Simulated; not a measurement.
Results of a calculation; reference values are marked as such.
Lv I, configuration [Rn] 5f14 6d10 7s2 7p4 (a chosen configuration; the ground configuration is not known). Level of theory: Dirac Kohn-Sham, PBE, spin-unpolarised, spherical densities, finite nucleus; open shells fill j = l - 1/2 first; Fermi nuclear charge, rms radius 6.12 fm (estimated from 0.836 A^(1/3) + 0.57 fm) (a radial shooting solver on a logarithmic mesh with Libxc functionals).

Unscreened Slater integrals over Kohn-Sham orbitals (eV). Large and small components are both included.

integral,value
"F0(7p3/2,7p3/2)",7.1358
"F2(7p3/2,7p3/2)",3.7734
"F0(7p3/2,7p1/2)",8.2542
"G2(7p3/2,7p1/2)",3.4085
"F0(7p3/2,7s1/2)",8.6127
"G1(7p3/2,7s1/2)",3.2546
"F0(7p3/2,6d5/2)",8.9744
"F2(7p3/2,6d5/2)",2.7114
"G1(7p3/2,6d5/2)",1.0140
"G3(7p3/2,6d5/2)",0.83743
"F0(7p1/2,7p1/2)",10.376
"F0(7p1/2,7s1/2)",11.224
"G1(7p1/2,7s1/2)",7.4916
"F0(7p1/2,6d5/2)",12.235
"G3(7p1/2,6d5/2)",2.7890
"F0(7s1/2,7s1/2)",12.366
"F0(7s1/2,6d5/2)",13.891
"G2(7s1/2,6d5/2)",4.8910
"F0(6d5/2,6d5/2)",16.827
"F2(6d5/2,6d5/2)",9.0196
"F4(6d5/2,6d5/2)",6.0987

Cost: the calculation behind this needed 0.21 s on one thread (processor not recorded).
